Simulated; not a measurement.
Singlet and triplet states: Al-XY, Y = H. Gas-phase values, no solvent. Strings in code marks are SMILES.

Quantity: adiabatic spin-state energy, in kcal/mol. Coupled cluster starts from unrestricted HF for open shells and from restricted HF for singlets.

Starting species: `[AlH-][Cl]` (charge -1, multiplicity 1). Species formed or compared: `[AlH-][Cl]`: multiplicity 3 minus multiplicity 1 (charge -1, multiplicity 3), with this geometry (Å):

```xyz
3

Al    -0.2922     0.6681     0.0000
Cl     1.7706    -0.2390     0.0000
H     -1.4784    -0.4290     0.0000
```

Q: What adiabatic spin-state energy does frozen-core SC-NEVPT2@CASSCF(2e,2o)/aug-cc-pVTZ // B3LYP-D3(BJ)/def2-TZVPD give?

A: 24.1 kcal/mol.
